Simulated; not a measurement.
A set of 12 reactions (hydrolysis), with CCSD(T)/CBS values in kJ/mol:

```csv
reaction,ΔE
`CSCS` + H₂O → `CSCO` + H₂S,32.6
`[CH3][K]` + H₂O → `[OH][K]` + CH₄,-168.5
`CBCBr` + H₂O → `CBCO` + HBr,61.7
`FCCCS` + H₂O → `OCCCS` + H–F,9.1
`BCO[SiH3]` + H₂O → `OCO[SiH3]` + BH₃,64.3
`BS[SiH2]BC` + H₂O → `CBO` + `BS[SiH3]`,-158.4
`C=C(O)Br` + H₂O → `C=C(O)O` + HBr,-13.2
`N[BH][SbH2]` + H₂O → `NBO` + `[SbH3]`,-102.4
`N[SiH2]C[SeH]` + H₂O → `N[SiH2]CO` + H₂Se,73.6
`N=C[SiH2][SeH]` + H₂O → `O[SiH2][SeH]` + `C=N`,-99.9
`C=CCN(CC)CC` + H₂O → `C=CCO` + `CCNCC`,32.9
`[OH][GaH][GaH2]` + H₂O → `[OH][GaH2]` + `[OH][GaH2]`,-25.3
```

Computed with an electronic-structure code on PBE0-D4/def2-TZVP structures; ΔE is electronic, products minus reactants. CCSD(T)/CBS is the MP2 limit (def2-TZVPP, def2-QZVPP) plus CCSD(T) − MP2 in def2-TZVPP, frozen cores. This one scheme is used for every species. Functionals use def2-TZVPP. B3LYP here is the variant with VWN-RPA as its local correlation; programs differ in this. Elements past krypton have def2 core potentials. For Br, Ga, K, Sb, Se outer-core shells are correlated without core-valence functions, which leaves a few kJ/mol of doubt a bond. Scalar relativity is left out up to krypton. One conformer a species, not always the lowest. Close contacts that the SMILES don't draw, and that count in the energies: Br···B 2.47 Å in `CBCBr`.

(1) Give the mean, mean absolute and largest difference (level minus CCSD(T)/CBS, kJ/mol) for: PBE-D4, r2SCAN-D4, PBE0-D4, B3LYP-D4, ωB97X-V, B2PLYP, B3LYP, HF/def2-TZVPP, SCS-MP2/def2-TZVPP, CCSD/def2-TZVPP, CCSD(T)/def2-TZVPP, MP2/def2-QZVPP, SCS-MP2/def2-QZVPP, CCSD/CBS(def2). (Best estimate.)

The largest T1 diagnostic in the set is 0.017, for `[CH3][K]` (customary mark 0.02).

CCSD(T)/CBS is a level of theory with its own doubt, and the functionals carry their triple-zeta basis error, so these figures describe this set and don't rank the functionals.

Answers

(1) Computed: 
```
             level   mean  mean absolute  largest
            PBE-D4   -0.7            7.3     16.4
         r2SCAN-D4   -6.9            7.9    -13.6
           PBE0-D4   -1.9            6.4     11.0
          B3LYP-D4   -5.8            7.9    -14.0
           ωB97X-V   -8.9            9.8    -17.0
            B2PLYP   -8.5            9.7    -16.1
             B3LYP  -12.0           13.8    -28.8
     HF/def2-TZVPP  -19.7           20.9    -34.8
SCS-MP2/def2-TZVPP   -4.7            5.2    -14.3
   CCSD/def2-TZVPP   -5.4            7.1    -10.8
CCSD(T)/def2-TZVPP   -3.1            5.2     12.7
    MP2/def2-QZVPP    1.7            5.4      9.4
SCS-MP2/def2-QZVPP   -3.2            4.1    -11.9
    CCSD/CBS(def2)   -2.3            2.5     -4.5
```

Wall-clock times of runs on species here (2 to 23 atoms): PBE-D4/def2-TZVPP single point (35 runs), 0.2 to 5.5 s each on 2 to 4 threads, plus one NVIDIA H100 GPU for one of the runs; B3LYP-D4/def2-TZVPP single point (35 runs), 0.25 to 11 s each on 2 to 4 threads, plus one NVIDIA H100 GPU for one of the runs; PBE0-D4/def2-TZVP relaxation (35 runs), 0.6 s to 2 min each on 2 to 4 threads, plus one NVIDIA H100 GPU for one of the runs; PBE0-D4/def2-TZVP vibrational analysis (29 runs), 0.8 s to 4 min each on 2 to 4 threads. They ran on various AMD EPYC, Arm Neoverse and Intel Xeon processors (where recorded). Some hosts and some GPUs were shared with other jobs. The program was a development build.
